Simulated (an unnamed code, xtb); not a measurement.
Relative energy of two isomers of BGeH8NO

Structure a: `[NH3+][B@H-](O)[GeH3]`, a singlet. Structure b: `O[BH2-][NH2+][GeH3]`, a singlet. Both are isolated molecules in the gas phase, relaxed with B3LYP-D3(BJ)/def2-SVP; the shapes shown needn't be the lowest conformers.

a (Å):

| atom | x (Å) | y (Å) | z (Å) |
| --- | --- | --- | --- |
| B | 0.3134 | 1.1831 | 1.7070 |
| Ge | 2.2127 | 2.1117 | 1.6764 |
| N | 0.6201 | -0.4625 | 1.9637 |
| O | -0.4557 | 1.2595 | 0.5102 |
| H | 1.0542 | -0.6331 | 2.8745 |
| H | -0.2773 | -0.9559 | 1.9335 |
| H | 1.2194 | -0.8710 | 1.2410 |
| H | -0.3169 | 1.4778 | 2.7142 |
| H | 0.0646 | 1.5129 | -0.2585 |
| H | 2.1974 | 3.6494 | 1.8606 |
| H | 3.2003 | 1.5747 | 2.7603 |
| H | 2.9701 | 1.8716 | 0.3281 |

b (Å):

| atom | x (Å) | y (Å) | z (Å) |
| --- | --- | --- | --- |
| B | -1.4749 | -0.6376 | 1.7292 |
| Ge | 0.3617 | 1.4588 | 0.9939 |
| N | -0.4006 | -0.2662 | 0.5398 |
| O | -1.9779 | 0.7021 | 2.0415 |
| H | -2.2106 | 0.7822 | 2.9714 |
| H | -0.8033 | -1.1568 | 2.6233 |
| H | -2.2889 | -1.4053 | 1.2198 |
| H | -0.8925 | -0.2019 | -0.3551 |
| H | 0.3109 | -0.9912 | 0.4272 |
| H | 0.7156 | 1.4635 | 2.4795 |
| H | 1.6671 | 1.4696 | 0.1538 |
| H | -0.5605 | 2.5713 | 0.4998 |

Energies in hartree; the thermal terms are from B3LYP-D3(BJ)/def2-SVP harmonic frequencies (ideal gas, rigid rotor, one conformer each, 298.15 K, 1 atm) and include the zero-point energy:

|  | a | b |
| --- | --- | --- |
| E, CCSD(T)/def2-SVP | −2234.443850 | −2234.447712 |
| E, MP2/def2-SVP | −2234.383660 | −2234.388488 |
| E, MP2/def2-TZVPP | −2234.984917 | −2234.988550 |
| zero-point energy | 0.089608 | 0.088944 |
| H(298 K) − E | 0.098134 | 0.096693 |
| G(298 K) − E | 0.057935 | 0.058254 |

Task: Correct the CCSD(T) difference for the basis set by the MP2 change, then work out ΔE, ΔE₀, ΔH and ΔG for a → b in kJ/mol (1 Eh = 2625.50 kJ/mol) and the equilibrium ratio [b]/[a].

Result: 1. Differences b − a: CCSD(T) −0.003862, MP2 in the small set −0.004828, MP2 in the large set −0.003633 Eh.
2. ΔE = −0.003862 + (−0.003633 − (−0.004828)) = −0.002667 Eh = −7.00 kJ/mol.
3. ΔE₀ = ΔE + ΔZPE = −0.002667 + (−0.000664) Eh = −8.75 kJ/mol.
4. ΔH = ΔE + (−0.001441) Eh = −10.79 kJ/mol.
5. ΔG = ΔE + (+0.000319) Eh = −6.16 kJ/mol, so ΔS = (ΔH − ΔG)/T = −15.5 J/(mol K).
6. kT = 0.9442 mEh, so K = [b]/[a] = exp(−ΔG/kT) = exp(+2.49) ≈ 12.

Structure b is favoured at this temperature. An error of 4 kJ/mol in ΔG would change K by a factor of 5. r2SCAN-D4/def2-SVP gave ΔE the other sign. Mirror images and further conformers aren't counted.

As drawn, b has 1 Ge–N, 1 B–H in place of 1 B–Ge, 1 N–H.

Other levels gave ΔE = −75.2 (GFN2-xTB); −106.6 (HF/STO-3G, GFN2-xTB geometries); +2.5 (r2SCAN-D4/def2-SVP, GFN2-xTB geometries); −1.9 (B3LYP-D3(BJ)/def2-SVP); −14.6 (HF/def2-SVP); −12.7 (MP2/def2-SVP); −10.1 (CCSD(T)/def2-SVP) kJ/mol. The correlated steps freeze 12 core orbitals; the filled d shell of Ge is correlated, in a basis made for valence electrons. Programs: unnamed code, xtb 6.7.1.

Wall time of the runs with 12 atoms in the input: unnamed code (12 runs), 0.2 s to 2.8 min each. They ran on 2 threads of Arm Neoverse V1. The times give a sense of scale. The hosts were shared, so the times are rough. The unnamed code was a development build.
